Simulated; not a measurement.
Species: the indium ion In+. Configuration: [Kr] 4d10 5s2.

All-electron calculation, scalar-relativistic Kohn-Sham, LB94 model potential, spin-polarised, spherical densities, finite nucleus; Fermi nuclear charge, rms radius 4.6156 fm. Program: a radial shooting solver on a logarithmic mesh with Libxc functionals.

Energy parts (eV):
kinetic: 167363.924
electron-nucleus: -387350.700
Hartree: 64292.030
(The LB94 potential has no energy functional, so no total or exchange-correlation energy is given.)

Orbitals (lengths in bohr, moments of r in powers of bohr):
\begin{tabular}{lrrrr}
orbital & occ. & eigenvalue (eV) & <1/r> & <r> \\ \hline
1s & 2 & -27903.43 & 51.91 & 0.02967 \\
2s & 2 & -4202.934 & 11.83 & 0.1282 \\
2p & 6 & -3778.823 & 11.41 & 0.1118 \\
3s & 2 & -814.6648 & 4.172 & 0.3484 \\
3p & 6 & -675.2097 & 3.982 & 0.3466 \\
3d & 10 & -457.9219 & 3.765 & 0.3232 \\
4s & 2 & -133.6096 & 1.638 & 0.8473 \\
4p & 6 & -92.2061 & 1.479 & 0.9223 \\
4d & 10 & -32.9562 & 1.143 & 1.172 \\
5s & 2 & -20.8461 & 0.5447 & 2.373 \\
5p & 0 & -13.6212 & 0.4297 & 2.963 \\
6s & 0 & -7.2706 & 0.2302 & 5.627 \\
5d & 0 & -6.3524 & 0.2518 & 4.943 \\
4f & 0 & -3.3822 & 0.1426 & 8.155 \\
\end{tabular}

The highest occupied level is 5s at -20.846 eV. Summed over all electrons, <r^2> = 39.13 bohr^2, which gives a Langevin (diamagnetic) susceptibility term of -31 x 10^-6 cm^3/mol. The electron density at the nucleus is 1.796e+05 e/bohr^3 (large components only).

The run behind this needed 5.4 s (wall time) on one thread (processor not recorded).
